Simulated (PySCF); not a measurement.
**A small calculation by hand: dipole moment from atomic charges**

3,4-difluoro-2H-oxete (C3H2F2O), SMILES FC1=C(OC1)F. Atoms are numbered in the order given.

```xyz
8

F      0.9912     1.7423     0.0000
C      0.1575     0.7155     0.0000
C      0.2150    -0.6213     0.0000
F      1.0814    -1.5938     0.0000
O     -1.1311    -0.8875     0.0000
C     -1.3452     0.5744     0.0000
H     -1.8841     0.8760     0.9101
H     -1.8841     0.8760    -0.9101
```

Coordinates come from a B3LYP-D3(BJ)/def2-SVP optimisation.

Charges (e) from M06-2X/def2-TZVP (PySCF):

| atom | ESP fit | IAO |
|---|---|---|
| F1 | -0.121 | -0.250 |
| C2 | -0.013 | 0.138 |
| C3 | 0.323 | 0.453 |
| F4 | -0.109 | -0.230 |
| O5 | -0.311 | -0.391 |
| C6 | -0.037 | -0.047 |
| H7 | 0.133 | 0.164 |
| H8 | 0.133 | 0.164 |

The dipole moment of the full density is 1.74 D.

**Question.** What dipole moment does each set of point charges give, and which comes closer to that of the density?

**Answer.** 
μ = Σ q r, and 1 e Å = 4.8032 D.
ESP fit: Σ q r = (-0.270, 0.241, 0.000) e Å, |μ| = 1.74 D.
IAO: Σ q r = (-0.490, 0.356, 0.000) e Å, |μ| = 2.91 D.
ESP fit comes closer in size. Point charges leave out the atoms' own dipoles (lone pairs, polarised bonds); fits to the potential absorb them, partitions of the density don't.
